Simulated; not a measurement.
Nudged elastic band run: CH₁₀N₂Si₂

The input (input.yaml):

```yaml
crystal:
  periodic: [false, false, false]
  atoms:
    - { symbol: "N", position_ang: [-1.089524, 1.909225, 1.75721] }
    - { symbol: C, position_ang: [-0.975472, 0.970478, 0.642543] }
    - { symbol: Si, position_ang: [0.392163, -0.323996, 0.986365] }
    - { symbol: Si, position_ang: [0.678774, -1.727031, -0.882975] }
    - { symbol: "N", position_ang: [1.049859, -0.689226, -2.252507] }
    - { symbol: H, position_ang: [-0.230716, 2.468545, 1.836989] }
    - { symbol: H, position_ang: [-1.849451, 2.582679, 1.591445] }
    - { symbol: H, position_ang: [-0.794577, 1.425445, -0.369526] }
    - { symbol: H, position_ang: [-1.925224, 0.398903, 0.545831] }
    - { symbol: H, position_ang: [0.040516, -1.131684, 2.208799] }
    - { symbol: H, position_ang: [1.680769, 0.41182, 1.267866] }
    - { symbol: H, position_ang: [1.846675, -2.662071, -0.701535] }
    - { symbol: H, position_ang: [-0.548632, -2.614104, -1.018664] }
    - { symbol: H, position_ang: [1.308598, -1.142266, -3.134142] }
    - { symbol: H, position_ang: [0.39424, 0.072483, -2.448499] }
basis:
  gaussian: { orbitals: def2-SVP }
hamiltonian:
  xc: pbe
  dispersion: d4
neb:
  order_check: false
  images: 7
  f_tol: 0.05
  max_iterations: 60
  final_atoms:
    - { symbol: "N", position_ang: [-1.19327339, 1.80885177, 1.12215706] }
    - { symbol: C, position_ang: [-0.19074072, 1.09935335, 0.28067971] }
    - { symbol: Si, position_ang: [0.42367069, -0.48611691, 0.97408669] }
    - { symbol: Si, position_ang: [1.02960958, -1.74338577, -0.9355324] }
    - { symbol: "N", position_ang: [0.38236363, -0.70644648, -2.1788341] }
    - { symbol: H, position_ang: [-0.86807878, 2.39448407, 1.94030481] }
    - { symbol: H, position_ang: [-1.80582009, 2.43816577, 0.56938389] }
    - { symbol: H, position_ang: [0.5089263, 1.83206087, -0.15908462] }
    - { symbol: H, position_ang: [-1.82061182, 1.09624779, 1.53961635] }
    - { symbol: H, position_ang: [-0.81006119, -1.08950898, 1.64911951] }
    - { symbol: H, position_ang: [1.48545587, -0.56344268, 2.07457239] }
    - { symbol: H, position_ang: [2.52354061, -1.94432377, -1.0730581] }
    - { symbol: H, position_ang: [0.45792498, -3.15095815, -0.88064686] }
    - { symbol: H, position_ang: [0.12078744, -1.03394622, -3.11001325] }
    - { symbol: H, position_ang: [-0.26569512, -0.00183464, -1.78355107] }
  initial_path:
    images:
      - { positions_ang: [[-1.089524, 1.909225, 1.75721], [-0.975472, 0.970478, 0.642543], [0.392163, -0.323996, 0.986365], [0.678774, -1.727031, -0.882975], [1.049859, -0.689226, -2.252507], [-0.230716, 2.468545, 1.836989], [-1.849451, 2.582679, 1.591445], [-0.794577, 1.425445, -0.369526], [-1.925224, 0.398903, 0.545831], [0.040516, -1.131684, 2.208799], [1.680769, 0.41182, 1.267866], [1.846675, -2.662071, -0.701535], [-0.548632, -2.614104, -1.018664], [1.308598, -1.142266, -3.134142], [0.39424, 0.072483, -2.448499]] }
      - { positions_ang: [[-1.11456117, 1.87497138, 1.74622414], [-0.96683501, 0.96867127, 0.61765011], [0.38554658, -0.31192955, 0.97082307], [0.70517704, -1.69347582, -0.89649963], [1.07162086, -0.70603298, -2.2811002], [-0.2785101, 2.45197997, 1.86138503], [-1.87388295, 2.55721747, 1.55815186], [-0.74447888, 1.47306718, -0.35241441], [-1.91132164, 0.468021, 0.76830967], [0.0334425, -1.13275398, 2.1863558], [1.67268409, 0.41785043, 1.28061224], [1.83668198, -2.64342815, -0.70387966], [-0.55673572, -2.53389025, -1.09236718], [1.34814655, -1.20605801, -3.10566381], [0.37102387, -0.03500997, -2.52838703]] }
      - { positions_ang: [[-1.13959833, 1.84071776, 1.73523827], [-0.95819802, 0.96686454, 0.59275722], [0.37893016, -0.29986311, 0.95528114], [0.73158007, -1.65992065, -0.91002425], [1.09338273, -0.72283995, -2.3096934], [-0.3263042, 2.43541494, 1.88578107], [-1.8983149, 2.53175595, 1.52485872], [-0.69438075, 1.52068937, -0.33530282], [-1.89741927, 0.537139, 0.99078835], [0.02636899, -1.13382395, 2.1639126], [1.66459918, 0.42388086, 1.29335849], [1.82668896, -2.6247853, -0.70622433], [-0.56483945, -2.4536765, -1.16607037], [1.38769509, -1.26985001, -3.07718562], [0.34780774, -0.14250293, -2.60827506]] }
      - { positions_ang: [[-1.1646355, 1.80646413, 1.72425241], [-0.94956104, 0.96505781, 0.56786433], [0.37231374, -0.28779666, 0.93973921], [0.75798311, -1.62636547, -0.92354888], [1.11514459, -0.73964693, -2.3382866], [-0.37409829, 2.41884991, 1.9101771], [-1.92274684, 2.50629442, 1.49156558], [-0.64428263, 1.56831155, -0.31819122], [-1.88351691, 0.606257, 1.21326702], [0.01929549, -1.13489393, 2.14146939], [1.65651427, 0.42991129, 1.30610473], [1.81669594, -2.60614245, -0.70856899], [-0.57294317, -2.37346275, -1.23977355], [1.42724364, -1.33364202, -3.04870743], [0.32459161, -0.2499959, -2.68816309]] }
      - { positions_ang: [[-1.18967266, 1.77221051, 1.71326654], [-0.94092405, 0.96325108, 0.54297143], [0.36569732, -0.27573022, 0.92419729], [0.78438615, -1.5928103, -0.9370735], [1.13690645, -0.7564539, -2.3668798], [-0.42189239, 2.40228487, 1.93457313], [-1.94717879, 2.4808329, 1.45827244], [-0.59418451, 1.61593373, -0.30107963], [-1.86961454, 0.675375, 1.43574569], [0.01222198, -1.13596391, 2.11902619], [1.64842936, 0.43594172, 1.31885097], [1.80670292, -2.58749959, -0.71091365], [-0.58104689, -2.293249, -1.31347674], [1.46679218, -1.39743403, -3.02022925], [0.30137547, -0.35748886, -2.76805113]] }
      - { positions_ang: [[-1.19057284, 1.78137082, 1.56548917], [-0.75337822, 0.99727665, 0.4773985], [0.38019066, -0.32832689, 0.93666964], [0.84569201, -1.63045417, -0.93668823], [0.94827075, -0.74395205, -2.31986837], [-0.53343899, 2.40033467, 1.93600605], [-1.91183912, 2.47016611, 1.2360503], [-0.31840681, 1.66996552, -0.26558088], [-1.85736386, 0.7805932, 1.46171336], [-0.19334881, -1.12435018, 2.00154952], [1.60768599, 0.18609562, 1.50778132], [1.98591234, -2.42670564, -0.80144976], [-0.32130392, -2.50767629, -1.20526927], [1.130291, -1.30656208, -3.04267525], [0.15960783, -0.26857531, -2.52192611]] }
      - { positions_ang: [[-1.19147302, 1.79053114, 1.4177118], [-0.56583239, 1.03130222, 0.41182557], [0.394684, -0.38092357, 0.94914199], [0.90699786, -1.66809803, -0.93630295], [0.75963504, -0.73145019, -2.27285695], [-0.64498558, 2.39838447, 1.93743897], [-1.87649944, 2.45949933, 1.01382817], [-0.0426291, 1.7239973, -0.23008212], [-1.84511318, 0.8858114, 1.48768102], [-0.3989196, -1.11273644, 1.88407285], [1.56694262, -0.06375048, 1.69671168], [2.16512177, -2.26591168, -0.89198588], [-0.06156096, -2.72210357, -1.0970618], [0.79378981, -1.21569012, -3.06512125], [0.01784018, -0.17966175, -2.2758011]] }
      - { positions_ang: [[-1.19237321, 1.79969145, 1.26993443], [-0.37828655, 1.06532778, 0.34625264], [0.40917734, -0.43352024, 0.96161434], [0.96830372, -1.7057419, -0.93591768], [0.57099934, -0.71894834, -2.22584553], [-0.75653218, 2.39643427, 1.93887189], [-1.84115976, 2.44883255, 0.79160603], [0.2331486, 1.77802908, -0.19458337], [-1.8328625, 0.99102959, 1.51364869], [-0.6044904, -1.10112271, 1.76659618], [1.52619924, -0.31359658, 1.88564203], [2.34433119, -2.10511772, -0.98252199], [0.19818201, -2.93653086, -0.98885433], [0.45728863, -1.12481817, -3.08756725], [-0.12392747, -0.0907482, -2.02967609]] }
      - { positions_ang: [[-1.19327339, 1.80885177, 1.12215706], [-0.19074072, 1.09935335, 0.28067971], [0.42367069, -0.48611691, 0.97408669], [1.02960958, -1.74338577, -0.9355324], [0.38236363, -0.70644648, -2.1788341], [-0.86807878, 2.39448407, 1.94030481], [-1.80582009, 2.43816577, 0.56938389], [0.5089263, 1.83206087, -0.15908462], [-1.82061182, 1.09624779, 1.53961635], [-0.81006119, -1.08950898, 1.64911951], [1.48545587, -0.56344268, 2.07457239], [2.52354061, -1.94432377, -1.0730581], [0.45792498, -3.15095815, -0.88064686], [0.12078744, -1.03394622, -3.11001325], [-0.26569512, -0.00183464, -1.78355107]] }
```

Command:

```bash
$ dft run input.yaml --threads 2 --pin off --max-ram 3072MiB --backend cpu --events-out ev --progress --plain --runs-dir out
```

Output, in part (warnings, iteration lines, the closing report on the highest movable image, with atoms numbered from 0):

```
NEB end point (image 0): max|allowed force component| = 1.873e-2 eV/Å (the criterion of neb.relax_end_points is 1.000e-2)
NEB end point (image 8): max|allowed force component| = 1.264e-2 eV/Å (the criterion of neb.relax_end_points is 1.000e-2)
NEB iter   1: max|band force component| = 5.097e0 eV/Å  barrier→ = 4.8625 eV  barrier← = 2.7232 eV  Δτ_max = 0.1972 Å  (268 SCF iters)
NEB iter   2: max|band force component| = 2.818e0 eV/Å  barrier→ = 3.4005 eV  barrier← = 1.2612 eV  Δτ_max = 0.2000 Å  (207 SCF iters)
NEB iter   3: max|band force component| = 2.592e0 eV/Å  barrier→ = 3.0620 eV  barrier← = 0.9228 eV  Δτ_max = 0.2000 Å  (203 SCF iters)
NEB iter   4: max|band force component| = 2.243e0 eV/Å  barrier→ = 3.0441 eV  barrier← = 0.9049 eV  Δτ_max = 0.1972 Å  (199 SCF iters)
NEB iter   5: max|band force component| = 2.420e0 eV/Å  barrier→ = 2.8035 eV  barrier← = 0.6643 eV  Δτ_max = 0.2000 Å  (199 SCF iters)
NEB iter   6: max|band force component| = 2.004e0 eV/Å  barrier→ = 3.1017 eV  barrier← = 0.9625 eV  Δτ_max = 0.2000 Å  (206 SCF iters)
NEB iter   7: max|band force component| = 3.011e0 eV/Å  barrier→ = 2.9760 eV  barrier← = 0.8367 eV  Δτ_max = 0.0999 Å  (208 SCF iters)
NEB iter   8: max|band force component| = 1.003e0 eV/Å  barrier→ = 2.7174 eV  barrier← = 0.5782 eV  Δτ_max = 0.1998 Å  (205 SCF iters)
NEB iter   9: max|band force component| = 1.177e0 eV/Å  barrier→ = 2.7714 eV  barrier← = 0.6322 eV  Δτ_max = 0.0976 Å  (204 SCF iters)
NEB iter  10: max|band force component| = 9.097e-1 eV/Å  barrier→ = 2.9701 eV  barrier← = 0.8308 eV  Δτ_max = 0.1013 Å  (200 SCF iters)
NEB iter  11: max|band force component| = 9.064e-1 eV/Å  barrier→ = 3.0057 eV  barrier← = 0.8664 eV  CI = image 4  Δτ_max = 0.1357 Å  (206 SCF iters)
NEB iter  12: max|band force component| = 3.214e-1 eV/Å  barrier→ = 3.0380 eV  barrier← = 0.8987 eV  CI = image 4  Δτ_max = 0.1004 Å  (200 SCF iters)
NEB iter  13: max|band force component| = 2.919e-1 eV/Å  barrier→ = 3.0332 eV  barrier← = 0.8940 eV  CI = image 4  Δτ_max = 0.0507 Å  (198 SCF iters)
NEB iter  14: max|band force component| = 1.176e-1 eV/Å  barrier→ = 3.0243 eV  barrier← = 0.8850 eV  CI = image 4  Δτ_max = 0.1015 Å  (202 SCF iters)
NEB iter  15: max|band force component| = 1.006e-1 eV/Å  barrier→ = 3.0176 eV  barrier← = 0.8783 eV  CI = image 4  Δτ_max = 0.0754 Å  (197 SCF iters)
NEB iter  16: max|band force component| = 1.502e-1 eV/Å  barrier→ = 3.0142 eV  barrier← = 0.8750 eV  CI = image 4  Δτ_max = 0.0377 Å  (208 SCF iters)
NEB iter  17: max|band force component| = 1.007e-1 eV/Å  barrier→ = 3.0121 eV  barrier← = 0.8728 eV  CI = image 4  Δτ_max = 0.0378 Å  (207 SCF iters)
NEB iter  18: max|band force component| = 6.469e-2 eV/Å  barrier→ = 3.0099 eV  barrier← = 0.8707 eV  CI = image 4  Δτ_max = 0.0377 Å  (204 SCF iters)
NEB iter  19: max|band force component| = 6.224e-2 eV/Å  barrier→ = 3.0079 eV  barrier← = 0.8686 eV  CI = image 4  Δτ_max = 0.0377 Å  (206 SCF iters)
NEB iter  20: max|band force component| = 6.929e-2 eV/Å  barrier→ = 3.0059 eV  barrier← = 0.8667 eV  CI = image 4  Δτ_max = 0.0189 Å  (206 SCF iters)
NEB iter  21: max|band force component| = 5.376e-2 eV/Å  barrier→ = 3.0050 eV  barrier← = 0.8658 eV  CI = image 4  Δτ_max = 0.0189 Å  (197 SCF iters)
NEB iter  22: max|band force component| = 3.373e-2 eV/Å  barrier→ = 3.0041 eV  barrier← = 0.8649 eV  CI = image 4  Δτ_max = 0.0377 Å  (204 SCF iters)
NEB iter  23: max|band force component| = 8.493e-2 eV/Å  barrier→ = 3.0024 eV  barrier← = 0.8631 eV  CI = image 4  Δτ_max = 0.0756 Å  (31 SCF iters)
NEB iter  24: max|band force component| = 9.629e-2 eV/Å  barrier→ = 2.9993 eV  barrier← = 0.8600 eV  CI = image 4  Δτ_max = 0.0756 Å  (205 SCF iters)
NEB iter  25: max|band force component| = 9.221e-2 eV/Å  barrier→ = 2.9965 eV  barrier← = 0.8573 eV  CI = image 4  Δτ_max = 0.0756 Å  (203 SCF iters)
NEB iter  26: max|band force component| = 1.037e-1 eV/Å  barrier→ = 2.9945 eV  barrier← = 0.8552 eV  CI = image 4  Δτ_max = 0.0756 Å  (203 SCF iters)
NEB iter  27: max|band force component| = 1.187e-1 eV/Å  barrier→ = 2.9940 eV  barrier← = 0.8547 eV  CI = image 4  Δτ_max = 0.0755 Å  (206 SCF iters)
NEB iter  28: max|band force component| = 1.238e-1 eV/Å  barrier→ = 2.9912 eV  barrier← = 0.8519 eV  CI = image 4  Δτ_max = 0.0378 Å  (208 SCF iters)
NEB iter  29: max|band force component| = 8.618e-2 eV/Å  barrier→ = 2.9905 eV  barrier← = 0.8512 eV  CI = image 4  Δτ_max = 0.0378 Å  (208 SCF iters)
NEB iter  30: max|band force component| = 5.234e-2 eV/Å  barrier→ = 2.9901 eV  barrier← = 0.8509 eV  CI = image 4  Δτ_max = 0.0377 Å  (209 SCF iters)
NEB iter  31: max|band force component| = 3.152e-2 eV/Å  barrier→ = 2.9899 eV  barrier← = 0.8506 eV  CI = image 4  Δτ_max = 0.0000 Å  (415 SCF iters)
Total energy: -19911.06026480 eV, -731.7179685299 hartree
Atom 0 at    -1.229622     1.923045     1.281620 Å, force     0.000023    -0.010769    -0.002899 eV/Å
Atom 1 at    -0.346088     1.057998     0.292927 Å, force    -0.003243     0.004139     0.002458 eV/Å
Atom 2 at     0.406300    -0.465513     1.023829 Å, force     0.000144    -0.002972    -0.004249 eV/Å
Atom 3 at     1.008515    -1.711055    -0.890454 Å, force    -0.007705     0.014366    -0.020297 eV/Å
Atom 4 at     0.349380    -0.731467    -2.183928 Å, force    -0.010359    -0.013810     0.021530 eV/Å
Atom 5 at    -0.992673     1.967415     2.289412 Å, force     0.000477     0.003405     0.001902 eV/Å
Atom 6 at    -1.443061     2.850427     0.900265 Å, force    -0.000583     0.000451     0.000015 eV/Å
Atom 7 at     0.309694     1.703023    -0.319756 Å, force     0.002903    -0.001008    -0.000253 eV/Å
Atom 8 at    -1.749624     1.124268     0.664402 Å, force     0.003292     0.004263     0.000275 eV/Å
Atom 9 at    -0.660324    -1.182889     1.830280 Å, force    -0.000598     0.001105     0.000723 eV/Å
Atom 10 at     1.568468    -0.313826     2.001001 Å, force    -0.002116    -0.000192     0.001116 eV/Å
Atom 11 at     2.503172    -1.858600    -1.050926 Å, force     0.002737     0.000229     0.000046 eV/Å
Atom 12 at     0.481623    -3.132692    -0.785088 Å, force     0.002484     0.001202    -0.000926 eV/Å
Atom 13 at     0.238973    -1.105046    -3.129592 Å, force     0.005722    -0.003639     0.004679 eV/Å
Atom 14 at    -0.466733    -0.175888    -1.894792 Å, force     0.006819     0.003230    -0.004120 eV/Å
Dipole moment:    -0.595843     0.804005     0.214007 e Å
```

The forces met the threshold. The band force fell under the threshold earlier too, but the program's further tests of the path sent the band on. Neighbouring images differ by up to 2.9 eV, so the band resolves the path poorly. A vibrational analysis at the climbing image gives one clearly imaginary mode, 1367i cm⁻¹: a first-order saddle point. The orbitals stay closed-shell, which can raise the energy where a bond breaks towards radicals; this wasn't checked here.

Final band (atoms are numbered from 1 in the order of the input):

| image | path coordinate (Å) | energy (eV) | C2–H9 (Å) | N1–H9 (Å) |
| --- | --- | --- | --- | --- |
| 0 | 0.00 | 0.00 | 1.11 | 2.11 |
| 1 | 1.14 | 0.01 | 1.11 | 2.11 |
| 2 | 2.29 | 0.02 | 1.11 | 2.11 |
| 3 | 3.43 | 0.13 | 1.11 | 2.02 |
| 4 | 4.58 | 2.99 | 1.45 | 1.14 |
| 5 | 5.01 | 2.50 | 1.85 | 1.02 |
| 6 | 5.44 | 2.21 | 2.07 | 1.03 |
| 7 | 5.87 | 2.16 | 2.08 | 1.04 |
| 8 | 6.30 | 2.14 | 2.06 | 1.04 |

The run took 7.1 min on 2 threads of AMD EPYC 7R43 64-Core Processor (Zen 3), with other jobs on the host, peak memory 0.19 GiB.
